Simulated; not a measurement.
Consider the ligand exchange at the Si–C bond: `O[SiH](O)C[SiH](O)F` + `BO` → `BO[SiH](O)F` + `C[SiH](O)O`.

Calculated with an electronic-structure code (gas phase, PBE0-D4/def2-TZVP geometries, no zero-point term in ΔE). CCSD(T)/CBS is the MP2 limit (def2-TZVPP, def2-QZVPP) plus CCSD(T) − MP2 in def2-TZVPP, frozen cores. This one scheme is used for every species. DFT in def2-TZVPP. One conformer a species, not always the lowest.

CCSD(T)/CBS gives -71.4 kJ/mol.

Another level gave -67.6 kJ/mol. Which?
A. HF/def2-TZVPP
B. PBE-D4/def2-TZVPP
C. r2SCAN-D4/def2-TZVPP
D. PBE0-D4/def2-TZVPP

C. r2SCAN-D4 -67.6, PBE0-D4 -59.9, PBE-D4 -53.6, HF/def2-TZVPP -105.3 kJ/mol.

Largest T1 diagnostic among the species: 0.014.

In def2-TZVPP, CCSD(T) changes the Hartree–Fock value by +35.1 kJ/mol (the triples alone add +5.5 kJ/mol) and MP2 changes it by +34.8 kJ/mol. The D4 term adds +11.2 kJ/mol with B3LYP and +6.3 kJ/mol with PBE0; it sums over pairs of atoms, weighted by their polarisabilities, and B3LYP, whose exchange is more repulsive, gets the larger term.

B3LYP here is the variant with VWN-RPA as its local correlation; programs differ in this.

CCSD(T)/CBS has its own doubt, a few kJ/mol and more with outer-core shells, so smaller differences from it don't rank the levels.

Wall times of runs on species here (5 to 14 atoms): PBE0-D4/def2-TZVPP single point (4 runs), 0.65 to 3 s each on 2 threads, plus one NVIDIA H100 GPU for one of the runs; PBE0-D4/def2-TZVP vibrational analysis (3 runs), 13 s to 2.1 min each on 2 threads. They ran on AMD EPYC 7R13 or Arm Neoverse V2 (where recorded). Some hosts and some GPUs were shared, and the program was a development build.
